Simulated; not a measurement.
`[F][Ge]([F])([SiH3])[Cl]` + `C[CH2][AlH][Br]` → `[SiH3][CH2][AlH][Br]` + `[CH3][Ge]([F])([F])[Cl]`  (redistribution)

Gas-phase electronic energies from the program, PBE0-D4/def2-TZVP geometries. CCSD(T)/CBS adds triple-zeta CCSD(T) − MP2 to the extrapolated MP2 energy (def2 sets, frozen cores). DFT in def2-TZVPP. B3LYP here is the variant with VWN-RPA as its local correlation; programs differ in this. For Br, Ge outer-core shells are correlated without core-valence functions, which leaves a few kJ/mol of doubt a bond. Scalar relativity is left out up to krypton. One conformer a species, not always the lowest.

CCSD(T)/CBS gives -58.0 kJ/mol.

Task: Another level gave -58.4 kJ/mol. Which?
A. B2PLYP/def2-TZVPP
B. PBE-D4/def2-TZVPP
C. HF/def2-TZVPP
D. B3LYP-D4/def2-TZVPP

Result: C. HF/def2-TZVPP -58.4, B3LYP-D4 -46.1, B2PLYP -53.3, PBE-D4 -41.1 kJ/mol.

Largest T1 diagnostic among the species: 0.012.

From PBE to PBE0 (25 % exact exchange), in def2-TZVPP and without D4, ΔE moves by −7.4 kJ/mol.

CCSD(T)/CBS has its own doubt, a few kJ/mol and more with outer-core shells, so smaller differences from it don't rank the levels.

Wall-clock times of runs on species here (8 to 10 atoms): PBE-D4/def2-TZVPP single point (4 runs), 1.4 to 2.8 s each; CCSD(T)/def2-TZVPP single point (4 runs), 52 s to 3.2 min each. They ran on 4 threads of Arm Neoverse V1 or Arm Neoverse V2 (where recorded). Some hosts were shared, so the times are rough. The program was a development build.
